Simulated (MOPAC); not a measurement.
MOPAC input (PM7):

```
PM7 PRECISE GNORM=0.05 LET XYZ CHARGE=-1 GEO-OK AUX(PRECISION=9) THREADS=1
H2F3

F     0.09702300 1   -0.21372000 1   -0.65924500 1
F     1.90222700 1   -0.51284700 1    0.82747100 1
H     1.11829000 1   -0.37846200 1    0.19861200 1
F    -2.00182400 1    0.73223600 1   -0.15074000 1
H    -1.09512800 1    0.32744300 1   -0.35598800 1
```

From the output:

```
                                                       MOPAC v23.2.5 Linux

          FINAL HEAT OF FORMATION =       -206.22867 KCAL/MOL =    -862.86076 KJ/MOL

          COSMO AREA              =         95.56 SQUARE ANGSTROMS
          COSMO VOLUME            =         66.56 CUBIC ANGSTROMS

          GRADIENT NORM           =          0.03127          =       0.01399 PER ATOM
          IONIZATION POTENTIAL    =          5.042268 EV
          HOMO LUMO ENERGIES (EV) =         -5.042 10.030
          NO. OF FILLED LEVELS    =         12
          MOLECULAR WEIGHT        =         59.0110         POINT GROUP:  D2h

          MOLECULAR DIMENSIONS (Angstroms)

            Atom       Atom       Distance
            F     4    F     2     5.81637
            F     2    F     1     0.01988
            H     3    H     5     0.00028

          SCF CALCULATIONS        =         92

   ATOM   CHEMICAL          X               Y               Z
  NUMBER   SYMBOL      (ANGSTROMS)     (ANGSTROMS)     (ANGSTROMS)

     1       F          0.00224070  *  -0.00698447  *  -0.01753440  *
     2       F          2.69559689  *  -0.85972469  *   0.67231531  *
     3       H          1.85332200  *  -0.59322067  *   0.45630966  *
     4       F         -2.69543473  *   0.86138247  *  -0.67107524  *
     5       H         -1.85176753  *   0.58994062  *  -0.46702495  *

                             CARTESIAN COORDINATES

   1    F        0.002240702    -0.006984471    -0.017534396
   2    F        2.695596890    -0.859724695     0.672315312
   3    H        1.853322003    -0.593220674     0.456309656
   4    F       -2.695434734     0.861382466    -0.671075241
   5    H       -1.851767532     0.589940617    -0.467024950

           Empirical Formula: H2 F3  =     5 atoms

      MOLECULAR POINT GROUP   :   D2h

                  EIGENVALUES
 -35.24733 -35.24400 -26.21573 -12.64049 -12.59118 -10.97180 -10.97180 -10.97128
 -10.97128  -5.04978  -5.04227  -5.04227  10.03017  10.17052

              NET ATOMIC CHARGES AND DIPOLE CONTRIBUTIONS

  ATOM NO.   TYPE          CHARGE      No. of ELECS.   s-Pop       p-Pop
    1          F          -0.979686        7.9797     1.99924     5.98045
    2          F          -0.398595        7.3986     1.95370     5.44489
    3          H           0.388432        0.6116     0.61157
    4          F          -0.398568        7.3986     1.95370     5.44486
    5          H           0.388417        0.6116     0.61158
 DIPOLE           X         Y         Z       TOTAL
 POINT-CHG.    -0.004     0.015     0.034     0.037
 HYBRID         0.000    -0.001    -0.002     0.003
 SUM           -0.004     0.014     0.032     0.035

          ATOMIC ORBITAL ELECTRON POPULATIONS

     Atom    s        px        py        pz
    1  F   1.99924   1.98321   1.99829   1.99896
    2  F   1.95370   1.52387   1.95233   1.96869
    3  H   0.61157
    4  F   1.95370   1.52227   1.95055   1.97205
    5  H   0.61158

 **********************
 *                    *
 * JOB ENDED NORMALLY *
 *                    *
 **********************

 == MOPAC DONE ==
```

The dipole moment of an ion depends on the origin.

The geometry given is a B3LYP-D3(BJ)/def2-TZVP minimum.
